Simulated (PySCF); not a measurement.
ThO₂: from structure and modes to constants

These are results of PBE0/[Th Stuttgart RSC 1997 with ECP60, O def2-TZVP], scalar-relativistic core potentials, density fitting, no spin–orbit coupling, PySCF, not measurements.

The singlet minimum has C2v symmetry. Masses (u): Th 232.03805, O 15.99492.

```xyz
3
charge 0 multiplicity 1, angstrom
Th    0.0000    0.0000   -0.1194
O     1.6223    0.0000    0.8405
O    -1.6223    0.0000    0.8405
```

Harmonic wavenumbers (cm⁻¹): 150.7 (a1, ×1), 790.9 (b2, ×1), 842.5 (a1, ×1).

(1) Find the principal moments of inertia and the rotational constants. What kind of rotor is it?

(2) Find the vibrational entropy and heat capacity at 298.15 K.

(3) Give the standard entropy (298.15 K, 1 bar) by its translational, rotational, vibrational and spin parts, and Cp.

Results:

(1) About the centre of mass I = 25.906, 84.192, 110.1 u Å². With B = 16.8576/I this gives 0.6507, 0.2002, 0.1531 cm⁻¹. The molecule is an asymmetric top with κ = -0.81.

(2) With u = 1.43878 ω/T, each mode gives S = R[u/(eᵘ−1) − ln(1−e⁻ᵘ)] and C = R u² eᵘ/(eᵘ−1)².
| ω (cm⁻¹) | u | S (J/(mol K)) | C (J/(mol K)) |
| --- | --- | --- | --- |
| 150.7 | 0.727 | 11.15 | 7.96 |
| 790.9 | 3.817 | 0.90 | 2.79 |
| 842.5 | 4.066 | 0.73 | 2.44 |
The sums over all modes are S = 12.8 and C = 13.2 J/(mol K); the softest mode gives 87 % of the entropy.

(3) Sackur–Tetrode with M = 264.03 u gives 178.4; rotation with symmetry number 2 gives 94.3; vibration 12.8; spin R ln 1 = 0.0. The total is 285.4 J/(mol K), and Cp = 4 R + 13.2 = 46.4 J/(mol K).

This need not be the most stable arrangement of these atoms. Spin–orbit coupling, left out here, can matter for elements this heavy.

The PySCF run behind this (3 atoms in its input) needed 50 s (wall time) on 4 threads of Arm Neoverse V2. The host was shared with other jobs.
